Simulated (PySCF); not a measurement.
Bonds: B1-C2 1.562 Å, B1-C4 1.636 Å, B1-C8 1.637 Å, B1-C12 1.636 Å, C2-O3 1.132 Å. C4 carries H5, H6, H7; C8 carries H9, H10, H11; C12 carries H13, H14, H15.

[PySCF 2.14: GIAO KT2/pcSseg-1 shieldings; coordinates at the PBE0-D3(BJ)/def2-SVP level; one conformer; in vacuum; equivalent nuclei averaged; relativity neglected]

Scale: TMS for 13C, 1H; 11B vs BF3·OEt2; 17O against H2O (reference shieldings calculated alike).

| atoms | nucleus | count | δ (ppm) |
| --- | --- | --- | --- |
| C4/C8/C12 | 13C | 3 | ? |
| B1 | 11B | 1 | -38.4 |
| H5/H6/H7/H9/H10/H11/H13/H14/H15 | 1H | 9 | 0.18 |
| O3 | 17O | 1 | 358.9 |
| C2 | 13C | 1 | ? |

Problem. Complete the table.

Solution. 
- C2: 177.2 ppm, carbon bonded to B, O
- C4/C8/C12: 9.7 ppm, carbon bonded to B, 3 H

A carbon bonded to boron is broadened by the quadrupolar boron nucleus and is often missing from a measured spectrum. Shifts are as computed. Against solution values, carbons near 30 ppm lie about +2 ppm off and those near 130 ppm about -5 ppm. Of 1211 compounds with measured shifts, 218 miss one by over three times the rms of a fit or turn the order of signals round; such compounds aren't used in these exercises. Unscaled 17O shifts of doubly bonded oxygen tend to come out too high, by tens of ppm or more. Experimental scales use liquid or dissolved standards, which lie at an offset from isolated H2O (liquid H2O: subtract about 36 ppm).

Time and hardware: the KT2/pcSseg-1 NMR shielding run behind this (15 atoms in its input) took 21 s on one thread of Arm Neoverse V1, with a peak memory of 0.69 GiB. The host was shared with other jobs, which can slow a run.
